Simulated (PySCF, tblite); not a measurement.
Isomers of C7H10FP. Computed with GFN2-xTB (tblite): harmonic, unscaled wavenumbers at the GFN2-xTB geometry, gas phase. Against measured fundamentals such values can be off by several per cent, at times by over 20. One conformer each.

Electronic energies: PBE0/pcSseg-1 single points on the GFN2-xTB geometries (PySCF, gas phase).

| SMILES | electronic energy, lowest = 0 (kJ/mol) |
| --- | --- |
| C=CCP1CC=C(F)C1 | 28.3 |
| C=CP=C=C(F)C(C)C | 154.8 |
| FC1=CCCP1C1CC1 | 55.6 |
| C=CC1=C(F)CCP1C | 0.0 |
| C/C(F)=P/C1=CCCC1 | 33.6 |
| C=C(C)P1CCC=C1F | 46.1 |

Question: How do GFN2-xTB zero-point energies change the relative energies?

Answer: 
```
           SMILES  ZPE (kJ/mol)  of it from modes above 1550 cm⁻¹  electronic (kJ/mol)  with ZPE, lowest = 0 (kJ/mol)  lowest mode (cm⁻¹)  rings
  C=CC1=C(F)CCP1C         389.4                             200.2                  0.0                            0.0                  81      1
  C=CCP1CC=C(F)C1         389.2                             200.3                 28.3                           28.1                  47      1
C/C(F)=P/C1=CCCC1         396.8                             189.2                 33.6                           41.0                  33      1
  C=C(C)P1CCC=C1F         391.2                             200.6                 46.1                           47.9                  30      1
   FC1=CCCP1C1CC1         395.5                             191.2                 55.6                           61.7                  32      2
 C=CP=C=C(F)C(C)C         388.1                             202.7                154.8                          153.5                  36      0
```

The zero-point energies span 8.7 kJ/mol, from `C=CP=C=C(F)C(C)C` to `C/C(F)=P/C1=CCCC1`. The order is unchanged.

Question: And how do the electronic energies of GFN2-xTB itself compare?

Answer: `C=CC1=C(F)CCP1C` 0.0; `C=CCP1CC=C(F)C1` 25.5; `C/C(F)=P/C1=CCCC1` 18.7; `C=C(C)P1CCC=C1F` 31.5; `FC1=CCCP1C1CC1` 17.9; `C=CP=C=C(F)C(C)C` 167.2 kJ/mol, lowest = 0. Against the energies above, taken from the same isomer `C=CC1=C(F)CCP1C`, the largest difference is 37.7 kJ/mol.

Question: What do entropy and thermal enthalpy add at 298.15 K and 1 bar (rigid rotor, harmonic oscillator, one conformer each)?

Answer: 
| SMILES | point group | symmetry number | S (J/(mol K)) | H − H(0) (kJ/mol) | ZPE + H − H(0) − TS (kJ/mol) |
| --- | --- | --- | --- | --- | --- |
| C=CC1=C(F)CCP1C | C1 | 1 | 409.7 | 29.26 | 296.5 |
| C=CCP1CC=C(F)C1 | C1 | 1 | 408.3 | 28.23 | 295.7 |
| C/C(F)=P/C1=CCCC1 | C1 | 1 | 416.5 | 28.76 | 301.4 |
| C=C(C)P1CCC=C1F | C1 | 1 | 414.9 | 29.06 | 296.5 |
| FC1=CCCP1C1CC1 | C1 | 1 | 405.3 | 27.25 | 301.9 |
| C=CP=C=C(F)C(C)C | C1 | 1 | 452.6 | 33.01 | 286.2 |

Wall time of the runs with 19 atoms in the input, where recorded: PBE0/pcSseg-1 NMR shielding in PySCF (6 runs), 28 s to 2.8 min each. They ran on one thread of Arm Neoverse N1 or Arm Neoverse V2 (where recorded). Each time covers all that its run computed. Some hosts were shared with other jobs, which can slow a run.
